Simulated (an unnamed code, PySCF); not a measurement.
Members of the series B-XY, Y = chloro; each row names its spin state. All species are isolated molecules in the gas phase. One relaxed conformer stands for each flexible species; it need not be the lowest. Strings in code marks are SMILES.

Quantity: adiabatic spin-state energy, in kcal/mol. All species are anions. Where a triplet lies near or above the threshold for losing its electron, its energy depends on the diffuse functions of the basis, so the same functional can give different values in two basis sets.

Level 1: B3LYP-D3(BJ)/def2-TZVPD (PySCF)
Level 2: B3LYP/aug-cc-pVTZ // B3LYP-D3(BJ)/def2-TZVPD (unnamed code)
Level 3: HSE06/aug-cc-pVTZ // B3LYP-D3(BJ)/def2-TZVPD (unnamed code)
Level 4: PBE-D3(BJ)/def2-TZVPD // B3LYP-D3(BJ)/def2-TZVPD (PySCF)

```tsv
species	level 2	level 3	level 4
`Cl[B-]Cl`: multiplicity 3 minus multiplicity 1	25.3	20.4	22.8
`O[B-]Cl`: multiplicity 3 minus multiplicity 1	38.4	34.1	37.4
`S[B-]Cl`: multiplicity 3 minus multiplicity 1	20.9	16.7	17.6
`B[B-]Cl`: multiplicity 3 minus multiplicity 1	11.3	8.63	10.4
`N[B-]Cl`: multiplicity 3 minus multiplicity 1	37.7	33.1	35.3
```

### Question
What does level 1 give for each?

### Answer

- `Cl[B-]Cl`: multiplicity 3 minus multiplicity 1: 25.2
- `O[B-]Cl`: multiplicity 3 minus multiplicity 1: 40.8
- `S[B-]Cl`: multiplicity 3 minus multiplicity 1: 20.7
- `B[B-]Cl`: multiplicity 3 minus multiplicity 1: 10.6
- `N[B-]Cl`: multiplicity 3 minus multiplicity 1: 38.6
